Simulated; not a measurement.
Species: Db XIII. Configuration: [Rn] 5f7.

Calculated with a radial shooting solver on a logarithmic mesh with Libxc functionals: non-relativistic Kohn-Sham, PBE, spin-polarised, spherical densities, point nucleus; open shells are filled with parallel spins first (spin-orbit coupling, left out, can overturn this in heavy ions); relativity is left out, which matters for an element this heavy.

Energy parts (eV):
part                       energy
total                  -954649.33
kinetic                 954495.07
electron-nucleus      -2242854.00
Hartree                 348164.45
exchange-correlation    -14454.86

Orbitals (lengths in bohr, moments of r in powers of bohr; r(max) is where P^2 peaks):
| orbital | occ. | eigenvalue (eV) | r(max) |
|---|---|---|---|
| 1s up | 1 | -132429.2 | 0.009558 |
| 1s down | 1 | -132429.2 | 0.009558 |
| 2s up | 1 | -23793.37 | 0.05153 |
| 2s down | 1 | -23793.15 | 0.05153 |
| 2p up | 3 | -23129.10 | 0.03981 |
| 2p down | 3 | -23128.97 | 0.03981 |
| 3s up | 1 | -6443.848 | 0.1381 |
| 3s down | 1 | -6441.460 | 0.1381 |
| 3p up | 3 | -6109.458 | 0.1291 |
| 3p down | 3 | -6107.248 | 0.1290 |
| 3d up | 5 | -5484.414 | 0.1000 |
| 3d down | 5 | -5482.759 | 0.1000 |
| 4s up | 1 | -1916.303 | 0.2960 |
| 4s down | 1 | -1915.373 | 0.2960 |
| 4p up | 3 | -1754.678 | 0.2916 |
| 4p down | 3 | -1753.697 | 0.2916 |
| 4d up | 5 | -1451.531 | 0.2775 |
| 4d down | 5 | -1450.387 | 0.2776 |
| 4f up | 7 | -1026.686 | 0.2293 |
| 4f down | 7 | -1024.895 | 0.2295 |
| 5s up | 1 | -612.5854 | 0.5848 |
| 5s down | 1 | -605.9792 | 0.5839 |
| 5p up | 3 | -543.5011 | 0.5953 |
| 5p down | 3 | -536.8343 | 0.5943 |
| 5d up | 5 | -418.6342 | 0.6182 |
| 5d down | 5 | -411.9214 | 0.6170 |
| 5f up | 7 | -260.6143 | 0.6662 |
| 5f down | 0 | -254.1740 | 0.6654 |
| 6s up | 1 | -240.5917 | 1.133 |
| 6s down | 1 | -237.8134 | 1.141 |
| 6p up | 3 | -214.5455 | 1.187 |
| 6p down | 3 | -212.1906 | 1.196 |

The highest occupied level is 6p down at -212.19 eV. The configuration is held as typed, so some empty levels lie below it. Summed over all electrons, <r^2> = 29.34 bohr^2, which gives a Langevin (diamagnetic) susceptibility term of -23.2 x 10^-6 cm^3/mol. For comparison, the ionisation energy in NIST's Atomic Spectra Database is 254 eV (theoretical). In exact Kohn-Sham theory the highest level is minus the ionisation energy, but local and semilocal functionals leave it too shallow, through self-interaction and a potential that decays too fast; potentials with the right tail come closer. Spin moment in Bohr magnetons: 7. Virial ratio -V/T = 2.00016. The density falls to 0.001 e/bohr^3 at r = 2.51 bohr. The electron density at the nucleus is 8.394e+05 e/bohr^3.

The run behind this took 0.23 s (wall time) on one thread (processor not recorded).
